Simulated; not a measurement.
Harmonic frequencies (cm⁻¹) at PBE0-D4/def2-TZVP from the program: 33, 52, 89, 113, 145, 198, 270, 339, 430, 455, 517, 620, 665, 700, 800, 827, 872, 886, 972, 1071, 1298, 1396, 1472, 1911, 2113, 2119, 2124, 2964, 3073, 3124.

Each molecule was computed in one conformer, which needn't be the lowest.

(1) Which molecule is it?
A. `C[B]([GeH3])[AlH][F]`
B. `C1=CSCC1`
C. `C=C[B](C)[GaH][F]`
D. `F[CH2][GeH]1[CH2][O]1`

Answers

(1) A.

Wall-clock times of runs on species here: PBE0-D4/def2-TZVP vibrational analysis (4 runs), 2 to 4.2 min each. They ran on 2 to 4 threads of various AMD EPYC and Arm Neoverse processors (where recorded), plus one NVIDIA H100 GPU for one of the runs. Some shared hosts and GPUs; development build.
